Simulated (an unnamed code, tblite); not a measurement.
Removing an electron: [Ni(dmso-O)(H2O)5]2+ (C₂H₁₆NiO₆S²⁺). The state is a triplet with charge 2. Geometry: PBE-D4/def2-SVP. The unnamed code, gas phase; energy differences of separate SCF runs; the oxidised species was run as a quartet alone.

```tsv
atom	x (Å)	y (Å)	z (Å)
Ni1	0.1694	-1.1910	-0.3087
O2	-0.6796	0.6119	-0.0574
S3	-0.1048	1.6646	0.9876
C4	-1.5701	2.6018	1.4817
C5	0.7596	2.8947	-0.0215
H6	-1.2390	3.4413	2.1257
H7	-2.0908	2.9709	0.5769
H8	-2.2151	1.9180	2.0649
H9	0.0784	3.2781	-0.8062
H10	1.6330	2.3735	-0.4552
H11	1.1038	3.7135	0.6424
O12	0.7618	-3.1570	-0.6987
H13	1.1967	-3.6263	0.0421
H14	1.1327	-3.5438	-1.5165
O15	2.0096	-0.3088	-0.7706
H16	2.0200	-0.1236	-1.7339
H17	2.8768	-0.7201	-0.5765
O18	-1.6461	-2.0210	0.2616
H19	-1.9280	-2.8944	-0.0792
H20	-2.4381	-1.4464	0.2466
O21	-0.2604	-0.6900	-2.2918
H22	-0.7689	0.1457	-2.1942
H23	-0.7183	-1.2152	-2.9792
O24	0.7142	-1.6512	1.6454
H25	-0.0621	-1.9246	2.1775
H26	1.2655	-1.1007	2.2373
```

The xTB rows come from tblite.

```csv
level,−HOMO (eV),vertical IE (eV),−LUMO (eV),HOMO–LUMO gap (eV)
GFN1-xTB,–,22.25,–,–
GFN2-xTB,–,20.38,–,–
PBE-D4/def2-TZVP,13.27,16.20,11.41,1.86
r2SCAN-D4/def2-TZVP,13.77,16.49,10.58,3.19
PBE0-D4/def2-TZVP,14.91,16.85,8.99,5.92
```

 At PBE0-D4/def2-TZVP the highest occupied level of the triplet has α spin (-14.80 eV), and emptying it gives a doublet, which wasn't run; the ionisation energy to the quartet shown is then probably not the lowest one. HOMO and LUMO are the levels of the spin that leaves or enters (xTB has no such levels and no spin-polarisation term). Other spin states of the ions may lie lower, which would lower the ionisation energy or raise the affinity. Raw xTB energy differences between charge states are shifted by several eV; the methods need an empirical correction for them.

Wall times with 26 atoms in the input: PBE-D4/def2-TZVP single point in the unnamed code (2 runs), 18 to 23 s each on 4 threads; r2SCAN-D4/def2-TZVP single point in the unnamed code (2 runs), 47 to 49 s each on 4 threads; PBE0-D4/def2-TZVP single point in the unnamed code (2 runs), 89 s to 5.5 min each on 4 threads. They ran on Arm Neoverse V1. The hosts were shared with other jobs. The unnamed code was a development build.
